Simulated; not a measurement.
Compare A (`CO[SiH2][AlH2]`) with its isomer B (`C[SiH2][AlH][OH]`).

Isolated molecules relaxed with PBE0-D4/def2-TZVP; ΔE leaves out vibrations. CCSD(T)/CBS adds triple-zeta CCSD(T) − MP2 to the extrapolated MP2 energy (def2 sets, frozen cores). DFT in def2-TZVPP. B3LYP here is the variant with VWN-RPA as its local correlation; programs differ in this. One conformer a species, not always the lowest.

Problem. Which isomer does CCSD(T)/CBS put lower? Give the gap. (Estimate.)

Solution. The program gave: B, by 38.8 kcal/mol.

Problem. Give E(B) − E(A) in kcal/mol with B3LYP, CCSD(T)/def2-TZVPP, BLYP-D4, B3LYP-D4, CCSD(T)/def2-SVP, B2PLYP, HF/def2-TZVPP. (Estimate.)

Solution. The program gave: B3LYP -36.9, CCSD(T)/def2-TZVPP -38.1, BLYP-D4 -36.8, B3LYP-D4 -36.8, CCSD(T)/def2-SVP -36.6, B2PLYP -38.0, HF/def2-TZVPP -32.6. None reverses the order clearly.

Problem. Does the order hold for the free energy at 298.15 K (harmonic terms from PBE0-D4)? (Estimate.)

Solution. Computed: Yes: G(B) − G(A) = -37.7 kcal/mol, for one conformer each. Modes under 60 cm⁻¹, often nearly free rotors, make the harmonic entropy too high.

Largest T1 diagnostic: 0.012.

From BLYP to BHLYP (50 % exact exchange), in def2-TZVPP and without D4, E(B) − E(A) moves by +1.0 kcal/mol. In def2-TZVPP, CCSD(T) changes the Hartree–Fock value by −5.5 kcal/mol (the triples alone add −0.6 kcal/mol) and MP2 changes it by −7.6 kcal/mol.

Wall-clock times of runs on species here (11 atoms): BLYP-D4/def2-TZVPP single point (2 runs), 2.2 to 3.4 s each; PBE0-D4/def2-TZVPP single point (2 runs), 3.2 to 4.8 s each; PBE0-D4/def2-TZVP relaxation (2 runs), 29 to 75 s each; CCSD(T)/def2-TZVPP single point (2 runs), 3.8 to 9.1 min each. They ran on 2 threads of Arm Neoverse V1 or Intel Xeon Platinum 8488C. The hosts were shared, and the program was a development build.
